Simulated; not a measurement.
Species: La2+. Configuration: [Xe] 5d1 (the NIST ground configuration).

Method: Dirac Kohn-Sham, LDA (Slater exchange, Perdew-Wang correlation), spin-unpolarised, spherical densities, point nucleus; open shells are shared between the two j in proportion to 2j + 1; computed with a radial shooting solver on a logarithmic mesh with Libxc functionals.

Energy parts (eV):
total: -231036.96
kinetic: 247203.83
electron-nucleus: -561576.16
Hartree: 88698.19
exchange-correlation: -5362.82

Orbitals (lengths in bohr, moments of r in powers of bohr; r(max) is where P^2 peaks):
orbital	occ.	eigenvalue (eV)	r(max)	<r^2>	<1/r>
1s1/2	2	-38692.34	0.01609	0.0008549	61.97
2s1/2	2	-6168.887	0.09117	0.01358	14.58
2p1/2	2	-5821.177	0.06951	0.009968	14.57
2p3/2	4	-5408.574	0.07468	0.01123	13.24
3s1/2	2	-1329.134	0.2609	0.09310	5.246
3p1/2	2	-1182.262	0.2474	0.08786	5.162
3p3/2	4	-1101.890	0.2587	0.09552	4.832
3d3/2	4	-843.6918	0.2081	0.07856	4.698
3d5/2	6	-826.4776	0.2113	0.08074	4.614
4s1/2	2	-278.3069	0.6086	0.4837	2.174
4p1/2	2	-224.2680	0.6189	0.5181	2.071
4p3/2	4	-207.0368	0.6434	0.5607	1.962
4d3/2	4	-118.3031	0.6673	0.6746	1.743
4d5/2	6	-115.3136	0.6754	0.6918	1.716
5s1/2	2	-51.7163	1.404	2.700	0.8596
5p1/2	2	-36.8736	1.535	3.402	0.7606
5p3/2	4	-34.2738	1.602	3.713	0.7225
4f5/2	0	-17.4714	0.7420	1.706	1.161
4f7/2	0	-17.1890	0.7469	1.741	1.151
5d3/2	0.4	-15.0026	2.131	7.572	0.5017
5d5/2	0.6	-14.7563	2.161	7.776	0.4942
6s1/2	0	-13.6780	3.391	15.27	0.3460

The highest occupied level is 5d5/2 at -14.756 eV. The configuration is held as typed, so some empty levels lie below it. For comparison, the ionisation energy in NIST's Atomic Spectra Database is 19.177 eV (measured). In exact Kohn-Sham theory the highest level is minus the ionisation energy, but local and semilocal functionals leave it too shallow, through self-interaction and a potential that decays too fast; potentials with the right tail come closer. The density falls to 0.001 e/bohr^3 at r = 3.93 bohr.

Beside tabulated values, note that spin-unpolarised runs miss the spin-polarisation part of the exchange energy of open shells.

The calculation behind this took 0.22 s (wall time) on one thread of Arm Neoverse N1. The host was shared, so the time is rough.
